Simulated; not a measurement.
# One elementary step

Start structure (SnH$_{6}$S, singlet), relaxed at PBE0-D4/def2-TZVP:

```tsv
atom	x (Å)	y (Å)	z (Å)
Sn1	-1.0391	-0.6637	0.1040
S2	1.0987	-0.6597	1.2099
H3	-0.9161	-1.8900	-1.0680
H4	-2.2610	-1.0094	1.2424
H5	-1.3093	0.8607	-0.6099
H6	1.8410	1.2837	-1.1504
H7	1.8074	1.7219	-1.7555
H8	0.7784	0.3566	2.0276
```

The step: SnH₄S ([SH][SnH3]) + H₂ → SnH₄ + H₂S; bonds formed: Sn1–H7, S2–H6; bonds broken: Sn1–S2, H6–H7. Basis: def2-TZVPP and def2-QZVPP; cores frozen in the correlated methods. Filled d shells of the heavier atoms are correlated. Core potentials replace the inner electrons of the atoms past krypton. The def2 sets are not built for correlating such inner shells, so the correlated values are less sure here. Extrapolation: Hartree–Fock as exp(−7.88 √X), correlation as X^−2.97. Energies below are by CCSD(T) at an estimated basis limit (MP2 extrapolated from triple and quadruple zeta, plus CCSD(T) − MP2 in triple zeta).

What are the electronic barrier and the energy of the step, from the start structure to the end structure? (Judge from chemistry; the value comes from the calculation.)

Computed: Barrier 2.261 eV; step energy 0.404 eV (uphill); reverse barrier, their difference, 1.857 eV. Barrier and step energy count from the start structure, the reverse barrier from the end structure.

The saddle point: One imaginary mode of 1345i cm⁻¹.
```json
{"pair": "Sn1–H7", "start (Å)": "4.15", "saddle (Å)": "2.00", "end (Å)": "1.70"}
{"pair": "S2–H6", "start (Å)": "3.15", "saddle (Å)": "1.69", "end (Å)": "1.34"}
{"pair": "Sn1–S2", "start (Å)": "2.41", "saddle (Å)": "2.80", "end (Å)": "3.86"}
{"pair": "H6–H7", "start (Å)": "0.75", "saddle (Å)": "0.99", "end (Å)": "3.28"}
```

Zero-point energy (harmonic, PBE0-D4): ZPE is 1.110 eV at the start and 1.117 eV at the saddle, so the barrier goes from 2.261 to 2.268 eV.

No T1 diagnostic of these runs exceeds 0.016.

Labels in which every atom is bracketed show which atoms are joined, not bond orders.

For scale, one of the runs: CCSD(T)/def2-TZVPP, 176 basis functions, launched by `dft run in.yaml --threads 2 --pin off --events-out ev --progress --plain --max-ram 4352MiB`. Time: 33 s of wall clock on 2 CPU threads; the host was shared. Peak host memory: 1.7 GiB.
